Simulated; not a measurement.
Two structures of CH$_{5}$ClO$_{2}$Si, closed shell, reached by relaxing down either side of one saddle point (PBE0-D4/def2-TZVP). Energies are electronic, without zero-point energy. Basis: def2-TZVPP and def2-QZVPP; cores frozen in the correlated methods. Extrapolation: Hartree–Fock as exp(−7.88 √X), correlation as X^−2.97. First:

```csv
atom,x (Å),y (Å),z (Å)
Si1,-0.2633,1.0409,0.2001
O2,0.6033,-0.3312,0.2101
C3,0.1072,-1.6389,0.0192
O4,0.7468,2.3081,0.2400
H5,1.4303,2.3703,-0.4297
H6,-1.1681,1.1707,1.3535
Cl7,-1.4193,1.0549,-1.5037
H8,-0.4240,-1.7245,-0.9331
H9,-0.5694,-1.9276,0.8298
H10,0.9565,-2.3228,0.0140
```

Second:

```
10
angstrom
Si -0.4865 1.5026 0.1978
O 0.5779 -0.0517 0.3530
C 0.2997 -1.3910 -0.0997
O 0.6260 2.4471 -0.2470
H 1.3848 0.3315 -0.0382
H -1.1402 1.4905 1.5214
Cl -1.9309 0.8089 -1.1039
H 0.1849 -1.4084 -1.1825
H -0.6297 -1.6925 0.3753
H 1.1140 -2.0371 0.2242
```

**Question.** Which bonds change from the first to the second?

**Answer.** CH₅ClO₂Si ([CH3][O][SiH]([OH])[Cl]) → SiHClO ([O][SiH][Cl]) + CH₄O ([CH3][OH]) (still joined by a long Si–O bond); bonds formed: O2–H5; bonds broken: O4–H5; bonds weakened to dative contacts: Si1–O2.

**Question.** Give the saddle point's structure and its height above each. (An estimate is asked for; the value comes from the calculation.)

**Answer.** The calculation gives: 50.56 kcal/mol above the first and 4.24 kcal/mol above the second (CCSD(T) at an estimated basis limit (MP2 extrapolated from triple and quadruple zeta, plus CCSD(T) − MP2 in triple zeta)).
Si1  (-0.498, 1.394, 0.222)
O2  (0.488, -0.107, 0.499)
C3  (0.328, -1.389, -0.120)
O4  (0.809, 2.042, -0.321)
H5  (1.159, 0.614, 0.025)
H6  (-1.125, 1.741, 1.507)
Cl7  (-2.022, 0.832, -1.024)
H8  (0.248, -1.286, -1.203)
H9  (-0.579, -1.843, 0.274)
H10  (1.191, -1.999, 0.142)
(Å)

No T1 diagnostic of these runs exceeds 0.014.

Labels in which every atom is bracketed show which atoms are joined, not bond orders.

For scale, one of the runs: CCSD(T)/def2-TZVPP, 247 basis functions, launched by `dft run in.yaml --threads 4 --pin off --events-out ev --progress --plain --max-ram 9574MiB`. Time: 4.7 min of wall clock on 4 CPU threads of an AMD EPYC; the host was shared. Peak host memory: 5.1 GiB.
